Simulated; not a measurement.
# Errors in the atomisation enthalpy at 298 K

10 molecules holding an element from Na to Cl; the atomisation enthalpy at 298 K in kJ/mol, computed less measured. Shapes, held fixed at every level: PBE0-D4/def2-TZVP. Flexible molecules stand in one conformer, not always the lowest. Thermal terms are harmonic and unscaled (PBE0-D4/def2-TZVP); the spin-orbit lowering of the free atoms is taken from their spectra. Programs: an electronic-structure code. Measured values: Active Thermochemical Tables, CRC Handbook of Chemistry and Physics, NIST-JANAF tables.

Levels: A = PBE-D4/def2-TZVPP; B = BHLYP-D4/def2-TZVPP; C = PBE0-D4/def2-TZVPP; D = wB97M-V/def2-TZVPP.

| molecule | from tabulated heats | A | B | C | D |
| --- | --- | --- | --- | --- | --- |
| H2S (hydrogen sulfide) | 733 | -3 | -23 | -13 | +7 |
| SO2 (sulfur dioxide) | 1072 | +81 | -174 | -31 | -11 |
| H2S2 (SMILES SS) | 974 | +24 | -47 | -2 | +16 |
| SO3 (sulfur trioxide) | 1420 | +125 | -225 | -21 | -13 |
| CClF3 (SMILES FC(F)(F)Cl) | 1787 | +116 | -153 | +18 | +14 |
| C2H4Cl2 (1,2-dichloroethane) | 2678 | +65 | -95 | +22 | +7 |
| Si(CH3)F3 (methyltrifluorosilane) | 3292 | +60 | -92 | -5 | +33 |
| S8 (cyclooctasulfur) | 2115 | +266 | -206 | +97 | +52 |
| C3H8S (2-propanethiol) | 4248 | +67 | -100 | +19 | +13 |
| C4H10OS (SMILES CCS(=O)CC) | 5779 | +126 | -197 | +19 | 0 |

(1) Which level does best on this set, which worst, and which err to one side?

Results:

(1) 
```
              level                    kind  mean error  mean absolute error  worst case
  PBE-D4/def2-TZVPP                     GGA       +92.7                 93.3          S8
BHLYP-D4/def2-TZVPP           global hybrid      -131.2                131.2         SO3
 PBE0-D4/def2-TZVPP           global hybrid       +10.3                 24.7          S8
 wB97M-V/def2-TZVPP  range-separated hybrid       +11.8                 16.6          S8
```

On this set wB97M-V/def2-TZVPP has the smallest mean absolute error and BHLYP-D4/def2-TZVPP the largest. PBE-D4/def2-TZVPP is too high in 9 of 10; BHLYP-D4/def2-TZVPP is too low in 10 of 10; wB97M-V/def2-TZVPP is too high in 7 of 10. Heats of the atoms come from ATcT where it has them. The tabulated value of Si(CH3)F3 is in doubt (older tables, estimates, or at odds with other calculations) and kept here. Over the 9 molecules whose values aren't doubted the mean absolute errors are A 97.0; B 135.6; C 26.9; D 14.8. The set is small.

Timing: 50 timed runs behind this (inputs of 3 to 16 atoms) took 0.2 s to 3.2 min of wall time each (median 2.8 s), on 2 to 4 threads of various AMD EPYC and Arm Neoverse processors (where recorded), plus one NVIDIA H100 GPU for 10 of the runs. Of these: PBE-D4/def2-TZVPP single point (10 runs), 0.2 to 15 s each on 2 to 4 threads, plus one NVIDIA H100 GPU for 2 of the runs; PBE0-D4/def2-TZVP vibrational analysis (10 runs), 2.9 s to 3.2 min each on 2 to 4 threads, plus one NVIDIA H100 GPU for 2 of the runs. The times give a sense of scale, and aren't a controlled comparison. Some hosts and some GPUs were shared, and the program was a development build.
